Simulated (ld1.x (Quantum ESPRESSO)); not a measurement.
## How hard is this Po TM potential?

* Element: Po
* Generator: ld1.x (Quantum ESPRESSO) 7.5
* Type: norm-conserving Troullier–Martins (Kleinman–Bylander form)
* Functional: PBE
* Relativity: scalar-relativistic
* Frozen core: [Xe] 4f14 5d10
* Valence charge: 6
* Reference configuration: 6s2 6p2 (charge +2)
* Partial waves: 6s (bound): rc 1.45 bohr; 6d channel at 0.35 Ry: rc 1.75 bohr; 6p (bound): rc 2.05 bohr
* Local potential: the p channel
* Core correction: none

The pseudo-atom Hamiltonian at the reference potential is diagonalised in spherical Bessel functions j_l(qr) that vanish at 20 bohr, with q² up to the cutoff. All-electron valence levels (Ry): 6s -2.4966, 6p -1.5550.

Question: How do the lowest levels (Ry) of each channel move with the cutoff, and are there ghosts?

Answer:

| cutoff (Ry) | s #1 | d #1 | d #2 | p #1 | f #1 | Σ f·Δε (mRy) |
| --- | --- | --- | --- | --- | --- | --- |
| 8 | -2.3115 | -0.8556 | -0.3494 | -1.5322 | -0.3392 | 415.7 |
| 15 | -2.3252 | -0.8616 | -0.3509 | -1.5529 | -0.3394 | 346.9 |
| 30 | -2.4606 | -0.8680 | -0.3528 | -1.5547 | -0.3396 | 72.5 |
| 45 | -2.4876 | -0.8735 | -0.3543 | -1.5549 | -0.3396 | 18.2 |
| 60 | -2.4916 | -0.8888 | -0.3586 | -1.5550 | -0.3396 | 9.9 |
| 90 | -2.4939 | -1.0288 | -0.3987 | -1.5550 | -0.3396 | 5.4 |
| 140 | -2.4957 | -3.1124 | -0.6802 | -1.5550 | -0.3396 | 1.7 |
| 200 | -2.4964 | -3.5491 | -0.6985 | -1.5550 | -0.3396 | 0.3 |
| 400 | -2.4966 | -3.5589 | -0.6989 | -1.5550 | -0.3396 | 0.0 |

Result: ghost state, extra bound levels that the all-electron valence spectrum of the same l lacks: d at -48.4 eV (a true bound ghost makes a file unfit for plane-wave use); 10 mRy is reached at 60 Ry and 1 mRy at 160 Ry.

Time and hardware: the calculation behind this took 2.3 s of wall time on one thread (processor not recorded).
